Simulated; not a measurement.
Input file for CH₃Cl₂FOSi, SMILES `CO[Si](F)(Cl)Cl`:

```yaml
crystal:
  periodic: [false, false, false]
  atoms:
    - {symbol: C, position_ang: [0.267599, -1.146557, 0.825469]}
    - {symbol: O, position_ang: [0.701137, -0.244227, -0.178403]}
    - {symbol: Si, position_ang: [-0.148145, 0.955555, -0.820038]}
    - {symbol: F, position_ang: [-1.380498, 0.403091, -1.641410]}
    - {symbol: Cl, position_ang: [1.054291, 1.971682, -2.073193]}
    - {symbol: Cl, position_ang: [-0.909180, 2.175631, 0.609647]}
    - {symbol: H, position_ang: [1.119894, -1.767726, 1.098468]}
    - {symbol: H, position_ang: [-0.536004, -1.785874, 0.451698]}
    - {symbol: H, position_ang: [-0.080593, -0.607975, 1.710761]}
basis:
  gaussian: {orbitals: def2-SVP}
correlation: {method: ccsd_t}
```

```sh
$ dft run in.yaml --threads 4 --pin off --events-out ev --progress --plain
```

Log, shortened:

```
Functional definition: HF
1039 factors; integrals over basis functions are off by at most 1.2e-3 eV
mean field evaluation 1: about -38678.4051 eV, gradient 3.7e1 eV
mean field evaluation 2: about -38678.4094 eV, gradient 3.7e1 eV
mean field evaluation 4: about -38681.1989 eV, gradient 2.8e0 eV
mean field evaluation 8: about -38681.2222 eV, gradient 9.2e-5 eV
mean field -38681.22222973 eV, -1421.5086978685 hartree, gradient 1.4e-6 eV, S^2 0.000000; 0 other end points of the search recorded, 0 dependent functions left out
18 core orbitals not correlated: weight in the atoms' cores, before any rotation towards them, 1.000 or more for the frozen orbitals, at most 0.000 for the correlated occupied ones
reference -38681.22222973 eV, -1421.5086978685 hartree; 19, 19 occupied and 74, 74 virtual orbitals, 1039 factors
second order -23.36649045 eV of doubles, -0.00000000 eV of singles
cycle   1  -24.02133228 eV  change   -6.5e-1 eV  update   9.8e-2
cycle   2  -24.49628689 eV  change   -4.7e-1 eV  update   2.7e-2
cycle   3  -24.61094435 eV  change   -1.1e-1 eV  update   1.3e-2
cycle   4  -24.60779201 eV  change    3.2e-3 eV  update   2.5e-3
cycle   5  -24.60689086 eV  change    9.0e-4 eV  update   9.0e-4
cycle   6  -24.60702513 eV  change   -1.3e-4 eV  update   2.5e-4
cycle   7  -24.60689575 eV  change    1.3e-4 eV  update   7.4e-5
cycle   8  -24.60688049 eV  change    1.5e-5 eV  update   2.3e-5
perturbative correction -0.52264087 eV, -0.0192066976 hartree
Total energy: -38706.35175108 eV, -1422.4321907448 hartree
```

It took 3.4 s on 4 threads of a server CPU on a shared host, with 0.54 GiB of host memory at the peak.

The correlation energy is -25.130 eV, 2.1 % of it from (T); the T1 diagnostic reads 0.0100.
